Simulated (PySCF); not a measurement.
## Finite-field polarisability of Br (bromine, neutral)

[Ar] 3d10 4s2 4p5, 2P determinant. Computed with PySCF 2.14 in aug-cc-pwCVDZ-PP with ECP10MDF, with scalar relativity through the core potential. Frozen: 3s2 3p6 3d10. Energy changes in a uniform field (μhartree):

```
axis  F (au)        HF       MP2      CCSD   CCSD(T)
   x  0.0034   -98.970   -99.476   -99.968  -100.290
   x  0.0068  -395.925  -397.960  -399.933  -401.219
   y  0.0032  -101.872  -104.007  -104.881  -105.428
   y  0.0064  -407.601  -416.158  -419.653  -421.847
```

By symmetry the remaining axis equals y.

Task: Derive α along x at CCSD(T) from the two fields.

Result: With ΔE = −αF²/2 − γF⁴/24, α = −(16 ΔE(F) − ΔE(2F))/(6F²) = 17.35 bohr³.

Task: And the mean polarisability at each level?

Result: The components xx, yy, zz at CCSD(T) are 17.35, 20.59, 20.59, the third axis being equal by symmetry to one of the two computed. Means: HF 18.97, MP2 19.28, CCSD 19.42, CCSD(T) 19.51 bohr³. Reference: 21 ± 1 bohr³ (recommended; Schwerdtfeger and Nagle, table of static dipole polarizabilities (2023 update)).

A double-zeta set is small for polarisabilities.
